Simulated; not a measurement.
## Nudged elastic band run: BFHO2, charge -1

Input file:

```yaml
crystal:
  periodic: [false, false, false]
  atoms:
    - { symbol: O, position_ang: [-1.05787, -0.334387, 0.940131] }
    - { symbol: B, position_ang: [-0.39, 0.03692, -0.084697] }
    - { symbol: O, position_ang: [1.042659, 0.062521, -0.207888] }
    - { symbol: F, position_ang: [-0.928994, 0.496048, -1.300246] }
    - { symbol: H, position_ang: [1.334215, -0.261102, 0.6527] }
total_charge: -1
basis:
  gaussian: { orbitals: def2-SVP }
hamiltonian:
  xc: b3lyp
  dispersion: d4
neb:
  order_check: false
  images: 9
  f_tol: 0.03
  max_iterations: 60
  initial_path: idpp
  final_atoms:
    - { symbol: O, position_ang: [-1.43016852, -0.31546733, 0.9031254] }
    - { symbol: B, position_ang: [-0.43819669, -0.05173552, 0.15581797] }
    - { symbol: O, position_ang: [0.96117014, -0.18351174, 0.45765997] }
    - { symbol: F, position_ang: [-0.53113446, 0.44812849, -1.18619713] }
    - { symbol: H, position_ang: [1.43833953, 0.10258609, -0.33040621] }
```

Launched with:

```bash
$ dft run input.yaml --threads 1 --pin off --max-ram 2048MiB --backend cpu --events-out ev --progress --plain --runs-dir out
```

Output, in part (warnings, iteration lines, the closing report on the highest movable image, with atoms numbered from 0):

```
NEB end point (image 0): max|allowed force component| = 2.652e-3 eV/Å (the criterion of neb.relax_end_points is 1.000e-2)
NEB end point (image 10): max|allowed force component| = 1.365e-2 eV/Å (the criterion of neb.relax_end_points is 1.000e-2)
NEB iter   1: max|band force component| = 2.475e0 eV/Å  barrier→ = 0.7800 eV  barrier← = 0.6732 eV  Δτ_max = 0.1971 Å  (259 SCF iters)
NEB iter   2: max|band force component| = 2.871e0 eV/Å  barrier→ = 0.5023 eV  barrier← = 0.3955 eV  Δτ_max = 0.1012 Å  (261 SCF iters)
NEB iter   3: max|band force component| = 1.228e0 eV/Å  barrier→ = 0.3720 eV  barrier← = 0.2652 eV  Δτ_max = 0.0562 Å  (242 SCF iters)
NEB iter   4: max|band force component| = 3.634e-1 eV/Å  barrier→ = 0.3711 eV  barrier← = 0.2643 eV  CI = image 5  Δτ_max = 0.0112 Å  (223 SCF iters)
NEB iter   5: max|band force component| = 2.579e-1 eV/Å  barrier→ = 0.3692 eV  barrier← = 0.2624 eV  CI = image 5  Δτ_max = 0.0144 Å  (219 SCF iters)
NEB iter   6: max|band force component| = 6.923e-2 eV/Å  barrier→ = 0.3680 eV  barrier← = 0.2612 eV  CI = image 5  Δτ_max = 0.0038 Å  (217 SCF iters)
NEB iter   7: max|band force component| = 3.873e-2 eV/Å  barrier→ = 0.3679 eV  barrier← = 0.2611 eV  CI = image 5  Δτ_max = 0.0060 Å  (200 SCF iters)
NEB iter   8: max|band force component| = 1.437e-2 eV/Å  barrier→ = 0.3678 eV  barrier← = 0.2610 eV  CI = image 5  Δτ_max = 0.0000 Å  (404 SCF iters)
Total energy: -7502.37947626 eV, -275.7073604572 hartree
Atom 0 at    -1.270820    -0.436028     0.878941 Å, force     0.002116    -0.003130     0.002953 eV/Å
Atom 1 at    -0.437426    -0.052633    -0.002971 Å, force     0.002527     0.004337    -0.003491 eV/Å
Atom 2 at     0.928399    -0.517384    -0.202645 Å, force    -0.002543    -0.005975    -0.000165 eV/Å
Atom 3 at    -0.719566     0.937304    -0.979869 Å, force     0.000872     0.001268    -0.000870 eV/Å
Atom 4 at     1.499423     0.068741     0.306544 Å, force    -0.002971     0.003501     0.001572 eV/Å
Dipole moment:     0.574421     0.317091    -0.184274 e Å
```

The forces met the threshold. A vibrational analysis at the climbing image gives one clearly imaginary mode, 458i cm⁻¹: a first-order saddle point. Limits of this set-up: an anion without diffuse functions, the dipole of an ion depends on the origin.

Final band (atoms are numbered from 1 in the order of the input):

| image | path coordinate (Å) | energy (eV) | dihedral F4–B2–O3–H5 (°) |
| --- | --- | --- | --- |
| 0 | 0.00 | 0.00 | 180 |
| 1 | 0.20 | 0.04 | 161 |
| 2 | 0.39 | 0.14 | 143 |
| 3 | 0.59 | 0.26 | 124 |
| 4 | 0.78 | 0.34 | 106 |
| 5 | 0.98 | 0.37 | 88 |
| 6 | 1.17 | 0.34 | 70 |
| 7 | 1.36 | 0.28 | 53 |
| 8 | 1.55 | 0.20 | 35 |
| 9 | 1.74 | 0.13 | 18 |
| 10 | 1.93 | 0.11 | 0 |

The run took 91 s on 1 CPU thread of a shared host.
